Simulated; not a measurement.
Initial-state core-level shifts of the hassium ion Hs+ when its valence configuration changes from [Rn] 5f14 6d5 7s2. Calculated with a radial shooting solver on a logarithmic mesh with Libxc functionals: scalar-relativistic Kohn-Sham, LDA (Slater exchange, Perdew-Wang correlation), spin-polarised, spherical densities, point nucleus; open shells are filled with parallel spins first (spin-orbit coupling, left out, can overturn this in heavy ions). Shifts are changes of the shell-averaged eigenvalues in eV (positive: less bound).

| valence | 2p | 3s | 4s | 5s |
|---|---|---|---|---|
| 5f14 6d6 7s1 | +1.758 | +1.732 | +1.720 | +1.718 |
| 5f14 6d5 7p2 | -3.871 | -3.882 | -3.893 | -3.890 |
| 5f14 6d4 7s2 7p1 | -4.103 | -4.073 | -4.058 | -4.043 |
| 5f13 6d6 7s2 | -8.187 | -8.852 | -8.636 | -8.120 |
| 5f13 6d5 7s2 7p1 | -12.183 | -12.820 | -12.590 | -12.060 |
| 5f14 6d5 7s1 7p1 | -1.890 | -1.896 | -1.901 | -1.901 |
| 5f12 6d5 7s2 7p2 | -24.799 | -26.112 | -25.605 | -24.438 |
| 5f13 6d6 7s1 7p1 | -10.104 | -10.776 | -10.567 | -10.049 |
| 5f14 6d5 7s1.5 7p0.5 | -0.977 | -0.980 | -0.982 | -0.982 |

Timing: 10 timed runs behind this took 0.41 to 0.45 s of wall time each (median 0.43 s), on one thread (processor not recorded).
